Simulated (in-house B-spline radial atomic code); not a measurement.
Checks on a self-consistent run for Ac LVII (Ac56+), 2s2 2p6 3s2 3p6 3d10 4s2 4p5. Method: Dirac-Hartree-Fock, average of configuration, Fermi nucleus of rms radius 5.66974 fm. Calculated with an all-electron radial atomic-structure program (B-spline basis).

```tsv
orbital	q	ε (Eh)	<1/r>	<r²>	small-component weight
2s1/2	2	-881.61130	29.7628	0.00409846	0.028708
2p1/2	2	-863.40609	29.8568	0.00279109	0.028942
2p3/2	4	-733.63175	22.4385	0.00392532	0.024805
3s1/2	2	-306.52990	11.1042	0.0254483	0.010217
3p1/2	2	-296.18840	11.0372	0.0226048	0.010172
3p3/2	4	-264.94134	9.0945	0.0280218	0.0090336
3d3/2	4	-245.80605	8.97518	0.0208674	0.0088683
3d5/2	6	-239.21338	8.56167	0.0223255	0.0085615
4s1/2	2	-146.49108	5.28955	0.0998472	0.0045113
4p1/2	1.6667	-141.36544	5.23785	0.0963484	0.0044661
4p3/2	3.3333	-130.94264	4.56993	0.112277	0.0041038
```

Electron-electron repulsion V_ee = 3269.8554 hartree.

Task: What total energy follows from the eigenvalues?

Result: The eigenvalues count the repulsion twice, so E = Σqε - V_ee = -12073.335 - 3269.855 = -15343.190 hartree; the run printed -15343.190.

Task: Does the Dirac virial theorem hold?

Result: For a point nucleus E = -2c²Σq·w, with w the small-component weight. Here Σq·w = 0.40842 and c = 137.0360, so the ratio E/(-2c²Σq·w) is 1.000253; the finite nucleus accounts for the departure from 1.

Task: What diamagnetic shielding (Lamb formula) and susceptibility (Langevin formula) do the radii give?

Result: σ = (α²/3)Σq<1/r> = 411.467/(3·137.036²) = 7303.7 ppm, and χ = -0.79199×10⁻⁶·Σq<r²> = -0.9422×10⁻⁶ cm³/mol with Σq<r²> = 1.1896 bohr². Both are non-relativistic formulas without the paramagnetism of open shells; for so heavy an element the full relativistic shielding is larger by tens of per cent and can be twice as large.

The calculation behind this took 0.4 s of wall time on one thread (processor not recorded).
